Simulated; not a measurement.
```yaml
crystal:
  periodic: [false, false, false]
  atoms:
    - {symbol: Ti, position_ang: [-0.334624, 0.582548, -1.935022]}
    - {symbol: N, position_ang: [-0.264195, 0.355881, -0.136174]}
    - {symbol: C, position_ang: [0.318023, 1.485379, 0.553376]}
    - {symbol: C, position_ang: [-0.644485, -0.788987, 0.671850]}
    - {symbol: C, position_ang: [0.540946, -1.643446, 1.096350]}
    - {symbol: H, position_ang: [-0.390245, 1.894982, 1.295801]}
    - {symbol: H, position_ang: [1.258366, 1.210848, 1.062301]}
    - {symbol: H, position_ang: [0.555474, 2.294892, -0.156110]}
    - {symbol: H, position_ang: [-1.192757, -0.418782, 1.558480]}
    - {symbol: H, position_ang: [-1.353024, -1.398178, 0.092016]}
    - {symbol: H, position_ang: [0.196875, -2.488542, 1.710989]}
    - {symbol: H, position_ang: [1.059370, -2.047724, 0.214237]}
    - {symbol: H, position_ang: [1.269510, -1.073217, 1.691616]}
    - {symbol: Cl, position_ang: [1.731052, 0.907410, -2.613317]}
    - {symbol: Cl, position_ang: [-1.556922, 2.368230, -2.328230]}
    - {symbol: Cl, position_ang: [-1.193354, -1.241293, -2.778162]}
basis:
  gaussian: {orbitals: def2-TZVPD}
total_charge: -1
magnetization: {spin_polarized: true, initial_magnetization: 1}
hamiltonian: {xc: pbe0, dispersion: d4}
scf: {omitted_lower_state_checks: [starts]}
output: {orbitals: {seedname: orbitals}}
```

```sh
$ dft run in.yaml --threads 4 --pin off --events-out ev --progress --plain --max-ram 4787MiB
```

(1) Does this run fit into the memory that it is given?

Answers

(1) No. It has 406 basis functions, and the program plans for 6 GiB where 5 GiB are given.

Timing: the PBE0-D4/def2-TZVPD single point behind this (16 atoms in its input) lasted 9.5 s of wall time on 4 threads of Arm Neoverse V2. The host was shared with other jobs. The program was a development build.
